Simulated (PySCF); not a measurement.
Compound: C5H10O3Si.
Atom-mapped SMILES: `[CH3:1][O:2][C:3](=[O:4])[O:5][C@H:6]1[CH2:7][CH2:8][SiH2:9]1`

NICS = −σ at a ghost point: NICS(0) at the centroid of the ring atoms, NICS(1) 1 Å to either side along the normal of their mean plane, zz for the tensor component along that normal. Level: GIAO PBE0/pcSseg-1 (PySCF, non-relativistic, gas phase) on the GFN2-xTB geometry, one conformer.

Ring bond lengths (Å), with Mayer bond orders in brackets: C6–C7 1.542 (0.99), C7–C8 1.543 (1.00), C8–Si9 1.916 (0.95), Si9–C6 1.925 (0.87).

What do the NICS probes read (ppm)?

```csv
ring,type,NICS(0),"NICS(1), two faces","NICS(1)zz, two faces",rms pucker (Å),"centre to ring atoms, mean (Å)"
C6–C7–C8–Si9,4-membered ring with Si; formal bonds all single,0.7,0.2 / -1.8,6.4 / 2.7,0.07,1.22
```

What can be read from them?

- C6–C7–C8–Si9: mean NICS(1)zz 4.6 ppm, deshielded. C6, C7, C8, Si9 have four or more neighbours, so the value isn't read as a sign of a π ring current. The two faces differ by 3.7 ppm, so no symmetry operation interchanges them.

List the ring angles and the Hirshfeld charges of the ring atoms.

- C6–C7–C8–Si9: C6 91.1° (-0.040 e), C7 99.8° (-0.078 e), C8 91.5° (-0.162 e), Si9 75.8° (+0.355 e); sum 358.2° against 360° for a flat convex ring.

What are the shieldings of the ring atoms and their hydrogens in the same run (means over atoms taken as equivalent)?

| atoms | environment | σ isotropic (ppm) | principal values of the symmetric part, first atom (ppm) |
| --- | --- | --- | --- |
| C6 | sp3 carbon bound to oxygen | 116.6 | 76.5, 113.6, 159.8 |
| C7 | four-membered-ring carbon | 152.3 | 126.3, 151.7, 178.9 |
| C8 | sp3 carbon bound to silicon | 183.7 | 170.0, 178.3, 202.7 |
| Si9 | SiH2 silicon | 373.4 | 344.8, 349.2, 426.3 |
| H on C6 | methine hydrogen | 26.44 | 23.1, 27.0, 29.2 |
| H on C7 | methylene hydrogen | 28.62 | 23.7, 28.5, 33.6 |
| H on C7 | methylene hydrogen | 29.46 | 25.3, 30.2, 32.8 |
| H on C8 | methylene hydrogen | 30.34 | 26.1, 27.4, 37.6 |
| H on C8 | methylene hydrogen | 30.45 | 26.5, 27.8, 37.1 |
| H on Si9 | Si–H hydrogen | 26.73 | 23.9, 24.3, 31.9 |
| H on Si9 | Si–H hydrogen | 26.74 | 24.1, 25.2, 30.9 |

Conformer computed: `[CH3:1][O:2][C:3](=[O:4])[O:5][C@H:6]1[CH2:7][CH2:8][SiH2:9]1`: C1–O2–C3–O4 -1°, O2–C3–O5–C6 -178°, C3–O5–C6–C7 88°.

Run time: the PBE0/pcSseg-1 NMR shielding run behind this (19 atoms in its input) needed 51 s on one thread of Intel Xeon Platinum 8488C, with a peak memory of 0.95 GiB. The machine was shared, so the time is rough.
